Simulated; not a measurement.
Species: SnOH3, charge 0, doublet. SnOH3 (SMILES [OH][SnH2], doublet).
B3LYP-D3(BJ)/def2-TZVP minimum from the program:
```xyz
5

Sn    -0.1908    -0.2079     0.0604
O      1.2333     1.0905    -0.4552
H     -1.3312     0.0222    -1.2233
H     -0.8358     0.3482     1.5840
H      1.8421     1.3001     0.2612
```
Charge 0, spin multiplicity 2.

Total energies in hartree. Radicals and triplets start from unrestricted determinants; spin-orbit coupling is neglected. Cores are frozen in correlated methods (noble-gas shells, and filled d and f shells in the p block). Past Kr the def2 sets carry scalar-relativistic core potentials. Where a partner has so few electrons that a lower coupled-cluster level is exact, that level stands in. Spin-orbit terms, left out, reach several kcal/mol for Br and I, and more for heavier atoms.

```tsv
species	HF/def2-TZVPP	CCSD(T)/def2-TZVPP	HF/def2-QZVPP	CCSD(T)/def2-QZVPP	CCSDT(Q)/def2-TZVPP
1: SnOH3 (SMILES [OH][SnH2], doublet)	-289.96987	-290.34472	-289.97612	-290.37672	-290.34608
2: Sn (triplet)	-213.33992	-213.39742	-213.34066	-213.40091	-213.39789
3: O (triplet)	-74.81563	-74.97674	-74.81863	-74.99407	-74.97712
4: H (doublet)	-0.49981	-0.49981	-0.49998	-0.49998	-0.49981
```

Q: Work out the atomisation energy (electronic, to ground-state atoms) in kcal/mol: take Hartree-Fock from def2-QZVPP, extrapolate the CCSD(T) correlation energy as X^-3 (X = 3, 4), and add CCSDT(Q) - CCSD(T) in def2-TZVPP. 1 hartree = 627.51 kcal/mol.

A: 
Species 1: correlation (64·(-0.40060) - 27·(-0.37485))/37 = -0.41939; step -0.00136; E1 = -289.97612 + (-0.41939) + (-0.00136) = -290.39687
Species 2: correlation (64·(-0.06025) - 27·(-0.05750))/37 = -0.06226; step -0.00047; E2 = -213.34066 + (-0.06226) + (-0.00047) = -213.40339
Species 3: correlation (64·(-0.17544) - 27·(-0.16111))/37 = -0.18590; step -0.00038; E3 = -74.81863 + (-0.18590) + (-0.00038) = -75.00491
Species 4: correlation (64·(0.00000) - 27·(0.00000))/37 = 0.00000; step +0.00000; E4 = -0.49998 + (0.00000) + (+0.00000) = -0.49998
-1·E1 +1·E2 +1·E3 +3·E4 = 0.48863 hartree = 306.6 kcal/mol.
